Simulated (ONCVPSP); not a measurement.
## Np (Z = 93): one change to an ONCV potential, before and after

neptunium (Np), optimised norm-conserving Vanderbilt (ONCV), made with ONCVPSP 4.0.1 (LDA (Perdew-Wang 92), scalar-relativistic). Core [Xe] 4f14 5d10, reference 5f4 6s2 6p6 6d1 7s2. Waves: 6s+7s: rc 2.55 bohr, ncon 4, nbas 8, qcut 6.2 1/bohr, 2 projectors; 6p: rc 2.40 bohr, ncon 4, nbas 8, qcut 4.6 1/bohr, 2 projectors, debl 3.8 Ha; 6d: rc 3.60 bohr, ncon 3, nbas 8, qcut 4.1 1/bohr, 2 projectors, debl 2 Ha; 5f: rc 1.60 bohr, ncon 4, nbas 9, qcut 10.3 1/bohr, 3 projectors, debl 0.6 Ha. Local part: polynomial inside 1.60 bohr (lpopt 3, dvloc0 3 Ha). Core correction: Teter function, fcfact 2.5, rcfact 1.55.

Change: local potential polynomial inside 1.50 bohr (lpopt 5, dvloc0 0 Ha).

Cutoffs: the cutoffs (Ha) at which the residual kinetic energy of the hardest occupied pseudo-wave falls to 1 and 0.1 mHa per electron; they do not see the model core or the augmentation charge, which bear on the density cutoff. Errors are all-electron minus pseudo energies relative to the spin-unpolarised reference configuration.

How do hardness, ghosts and transferability respond?

The potential gets neither clearly harder nor softer (42 Ha and 47 Ha → 42 Ha and 47 Ha); a bound ghost appears in s, which as a rule spoils a file; the errors of the 3 common tests hardly move. In the separable form a ghost depends on how the local part lies against the semilocal potential of the channel, so the choice of the local part can create or remove one.

```tsv
quantity	base	changed
cutoff, loose	42 Ha	42 Ha
cutoff, tight	47 Ha	47 Ha
bound ghosts	none	s
GHOST(+) flags under 300 eV	s at 132.2 eV	p at 113.1 eV
tests with a reliable result	3 of 4	3 of 4
error for 5f4 6s2 6p6 6d1 7s1, meV [ΔE 7.04 eV]	-4.3	-4.3
error for 5f4 6s2 6p6 6d1 7s0, meV [ΔE 19.59 eV]	-13	-13
error for 5f4 6s2 6p6 6d2 7s1, meV [ΔE 2.13 eV]	-7.2	-7.0
s: phases at 2.58 bohr within 0.05 rad from the reference energy up to (Ha; the scan ends near 5)	3.6	4.1
p: phases at 2.43 bohr within 0.05 rad from the reference energy up to (Ha; the scan ends near 5)	to the end of the scan	4.0
d: phases at 3.66 bohr within 0.05 rad from the reference energy up to (Ha; the scan ends near 5)	3.0	3.0
f: phases at 1.62 bohr within 0.05 rad from the reference energy up to (Ha; the scan ends near 5)	to the end of the scan	to the end of the scan
rms error of d²Exc/dni dnj with the model core, mHa	1.93	1.93
```

 A true bound ghost makes a file unfit for plane-wave use even where its test errors are small: the radial tests pick states by their node count and pass the ghost by.

The phases are scanned on a grid, which can step over a narrow ghost, so a range of agreement may be shorter than given.

Timing: two timed runs behind this needed 5.5 s of wall time each, on one thread (processor not recorded).
